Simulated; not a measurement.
Values are calculated unless marked as measured or tabulated.
Ti2+, configuration [Ne] 3s2 3p5.75 3d2 4p0.25 (fractional occupations, a model configuration). Level of theory: Dirac Kohn-Sham, PBE, spin-unpolarised, spherical densities, finite nucleus; open shells fill j = l - 1/2 first; Fermi nuclear charge, rms radius 3.5921 fm (a radial shooting solver on a logarithmic mesh with Libxc functionals).

Normalised radial functions P(r) = r R(r) (large component), r in bohr:

r           3s1/2
0.002277   0.0500
0.003424   0.0729
0.005108   0.1041
0.007681   0.1468
0.01146    0.1993
0.01723    0.2594
0.02571    0.3103
0.03866    0.3229
0.05767    0.2486
0.08672    0.0369
0.1294    -0.2866
0.1946    -0.5605
0.2903    -0.4625
0.4365     0.1681
0.6512     0.9087
0.9792     1.0803
1.461      0.6253
2.197      0.1699
3.277      0.0186
4.928      0.0005
7.352      0.0000
11.06      0.0000

3s1/2: eigenvalue -80.660 eV, 2 radial nodes at r = 0.0913, 0.400 bohr, <r> = 1.00 bohr, 90 % of the charge inside 1.50 bohr.

The calculation behind this took 0.08 s (wall time) on one thread (processor not recorded).
